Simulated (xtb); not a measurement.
Someone meant to run GFN2-xTB with ALPB(water) in xtb on H$_{9}$PSi$_{3}$, triplet, at the geometry of the source list (a higher spin typed on purpose: for a closed-shell molecule this is an excited state).

The xtb input:
```
$ xtb mol.xyz --gfn 2 --chrg 0 --uhf 2 --alpb water --json

# file mol.xyz
13

Si   -1.27197465    3.33971298   -1.22510945
P     0.45353427   -0.44087310   -1.83435715
Si    3.64717142   -0.41517283    0.89365148
Si   -2.30357615   -2.99408207    0.04214089
H     0.55690229    5.20166013   -2.12594189
H    -1.86515969    3.82990794    1.43656980
H    -3.59274731    3.40339675   -2.71950487
H     5.45393857    1.46359288   -0.01644062
H     4.73451983   -2.95288604    0.86738429
H     2.85121878    0.22960172    3.46821436
H    -1.18958260   -5.52007898    0.01965315
H    -4.61962448   -2.90186344   -1.45792371
H    -2.85443131   -2.24310491    2.65166370
```

The log (banner, timings and long lists left out):

```
   ID    Z sym.   atoms
    1   14 Si     1, 3, 4
    2   15 P      2
    3    1 H      5-13

           -------------------------------------------------
          |                Calculation Setup                |
           -------------------------------------------------

molecular fragmentation (1/2 indicates fragments):
1222222222222
# atoms in fragment 1/2:     1    12
 fragment masses (1/2) :       28.09       96.22
CMA distance (Bohr)    :   9.280
constraining FC (au)   :  0.0500

           -------------------------------------------------
          |                 G F N 2 - x T B                 |
           -------------------------------------------------

      * Solvation model:               ALPB
        Solvent                        water
        Parameter file                 internal GFN2-xTB/ALPB
        Dielectric constant                8.0200E+01
        Reference state                gsolv [1 M gas/solution]
        Free energy shift                  1.0808E-03 Eh       6.7819E-01 kcal/mol
        Temperature                        2.9815E+02 K
        Density                            1.0000E+00 kg/L
        Solvent mass                       1.8000E+01 g/mol
        Interaction kernel             P16
        Born radius scaling (c1)           1.4744E+00
        Born radii integrator          GBOBC
        Born offset                        0.0000E+00 a0       0.0000E+00 AA
        H-bond correction              true
        Ion screening                  false
        Surface tension                    1.0000E-05 Eh       1.5569E+01 dyn/cm
        Grid points                               230 per atom

          ...................................................
          :                      SETUP                      :
          :.................................................:
          :  # basis functions                  49          :
          :  # atomic orbitals                  45          :
          :  # shells                           21          :
          :  # electrons                        26          :
          :  max. iterations                   250          :
          :  Hamiltonian                  GFN2-xTB          :
          :  restarted?                      false          :
          :  GBSA solvation                   true          :
          :  PC potential                    false          :
          :  electronic temp.          300.0000000     K    :
[...]
         :: total energy             -11.236773762125 Eh    ::
[...]
    11   1 H        0.000    -0.332    72.068    15.523
    12   1 H        0.000    -0.331    71.889    15.503
    13   1 H        0.000    -0.315    63.051    14.519

 Mol. C6AA /au·bohr⁶  :      18479.929705
 Mol. C8AA /au·bohr⁸  :     586056.967623
 Mol. α(0) /au        :        266.603314

Wiberg/Mayer (AO) data.
largest (>0.10) Wiberg bond orders for each atom

 ---------------------------------------------------------------------------
     #   Z sym  total        # sym  WBO       # sym  WBO       # sym  WBO
 ---------------------------------------------------------------------------
     1  14 Si   1.915 --     7 H    0.590     5 H    0.589     6 H    0.589
                             2 P    0.146
     2  15 P    0.439 --     1 Si   0.146     3 Si   0.146     4 Si   0.146
     3  14 Si   1.915 --     9 H    0.590     8 H    0.590    10 H    0.589
                             2 P    0.146
     4  14 Si   1.915 --    11 H    0.590    12 H    0.590    13 H    0.589
                             2 P    0.146
     5   1 H    0.688 --     1 Si   0.589
     6   1 H    0.694 --     1 Si   0.589
     7   1 H    0.688 --     1 Si   0.590
     8   1 H    0.688 --     3 Si   0.590
     9   1 H    0.688 --     3 Si   0.590
    10   1 H    0.694 --     3 Si   0.589
    11   1 H    0.688 --     4 Si   0.590
    12   1 H    0.688 --     4 Si   0.590
    13   1 H    0.694 --     4 Si   0.589
 ---------------------------------------------------------------------------

Topologies differ in total number of bonds
Writing topology from bond orders to xtbtopo.mol

molecular dipole:
                 x           y           z       tot (Debye)
 q only:        0.953      -0.936      -3.888
   full:        0.829      -0.814      -3.383       9.093
molecular quadrupole (traceless):
                xx          xy          yy          xz          yz          zz
 q only:      -22.505      -4.317     -22.762     -17.833      17.366      45.267
  q+dip:      -19.601      -3.760     -19.823     -15.530      15.125      39.424
   full:      -19.307      -3.703     -19.523     -15.297      14.897      38.830

           -------------------------------------------------
          | TOTAL ENERGY              -11.236773762125 Eh   |
          | GRADIENT NORM               0.078723020545 Eh/α |
          | HOMO-LUMO GAP               0.012437669248 eV   |
           -------------------------------------------------

normal termination of xtb
```

Problem. Find the mistake and give the fix.

Solution. Coordinates in bohr were typed where the program reads ångström. The run ends without an error, but with the wrong result: -11.23677 Eh against -12.14802 Eh for the correct input (571.8 kcal/mol). Signs: Si–P Wiberg bond orders of 0.15 in place of 0.77; dipole 9.09 D in place of 1.34 D; gradient norm 0.079 Eh/bohr in place of 0.052 Eh/bohr. Mend: convert the coordinates to ångström or declare the unit.
```diff
-Si   -1.27197465    3.33971298   -1.22510945
-P     0.45353427   -0.44087310   -1.83435715
-Si    3.64717142   -0.41517283    0.89365148
-Si   -2.30357615   -2.99408207    0.04214089
-H     0.55690229    5.20166013   -2.12594189
-H    -1.86515969    3.82990794    1.43656980
-H    -3.59274731    3.40339675   -2.71950487
-H     5.45393857    1.46359288   -0.01644062
-H     4.73451983   -2.95288604    0.86738429
-H     2.85121878    0.22960172    3.46821436
-H    -1.18958260   -5.52007898    0.01965315
-H    -4.61962448   -2.90186344   -1.45792371
-H    -2.85443131   -2.24310491    2.65166370
+Si    -0.67310000     1.76730000    -0.64830000
+P      0.24000000    -0.23330000    -0.97070000
+Si     1.93000000    -0.21970000     0.47290000
+Si    -1.21900000    -1.58440000     0.02230000
+H      0.29470000     2.75260000    -1.12500000
+H     -0.98700000     2.02670000     0.76020000
+H     -1.90120000     1.80100000    -1.43910000
+H      2.88610000     0.77450000    -0.00870000
+H      2.50540000    -1.56260000     0.45900000
+H      1.50880000     0.12150000     1.83530000
+H     -0.62950000    -2.92110000     0.01040000
+H     -2.44460000    -1.53560000    -0.77150000
+H     -1.51050000    -1.18700000     1.40320000
```
